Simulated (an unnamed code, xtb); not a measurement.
One start, two levels: C2H12Si3 (intended: SMILES [SiH3]CC[SiH2][SiH3]), bond C3-Si4 stretched by 1.4 A.

```xyz
17

Si    -1.1947    -1.9308     2.4980
C     -0.2207    -0.7663     1.4015
C     -0.2964    -1.2107    -0.0576
Si     1.4330     0.7926    -1.9856
Si     0.5057     2.8252    -2.0108
H     -0.6406    -3.2881     2.3854
H     -1.1033    -1.4772     3.8935
H     -2.6030    -1.9378     2.0752
H      0.8355    -0.7617     1.7459
H     -0.6449     0.2535     1.5155
H     -1.3516    -1.2084    -0.4054
H      0.1180    -2.2357    -0.1642
H      1.4410     0.2549    -3.3539
H      2.8144     0.8844    -1.4901
H     -0.8847     2.7186    -2.4769
H      1.2657     3.6984    -2.9173
H      0.5264     3.3892    -0.6531
```
Charge 0, spin multiplicity 1.

With GFN2-xTB (xtb 6.7.1) the first stationary point (minimum) lies 74.9 kcal/mol below the start; the intended bonds are there; point group C1.

Question: What does B3LYP (VWN5)/def2-TZVP, restricted (unnamed code) give from the same start?

Answer: The same connectivity: the first stationary point (minimum) lies 74.9 kcal/mol below the start; the intended bonds are there; point group C1.
Bond lengths (Å): Si1–C2 1.888, Si1–H6 1.485, Si1–H7 1.485, Si1–H8 1.485, C2–C3 1.543, C2–H9 1.095, C2–H10 1.095, C3–Si4 1.896, C3–H11 1.095, C3–H12 1.095, Si4–Si5 2.355, Si4–H13 1.488, Si4–H14 1.488, Si5–H15 1.486 (the first ones only); angles (°): C2–Si1–H6 110.2, C2–Si1–H7 110.9, C2–Si1–H8 110.2, H6–Si1–H7 108.7, H6–Si1–H8 108.2, H7–Si1–H8 108.6, Si1–C2–C3 113.7, Si1–C2–H9 108.1, Si1–C2–H10 108.1, C3–C2–H9 110.3, C3–C2–H10 110.6, H9–C2–H10 105.7, C2–C3–Si4 114.7, C2–C3–H11 110.4 (the first ones only). B3LYP (VWN5): Another start of this set ends 14.7 kcal/mol lower at this level (C[SiH2]C[SiH2][SiH3]; C1). Bonds are judged by distance (1.2 times the sum of covalent radii, 1.32 for bridging hydrogen, 1.5 where pieces are held stiffly; atoms across a flat four-ring of two O, N, S or halogen bridges, and doubly bridged s-block atoms, are not joined).
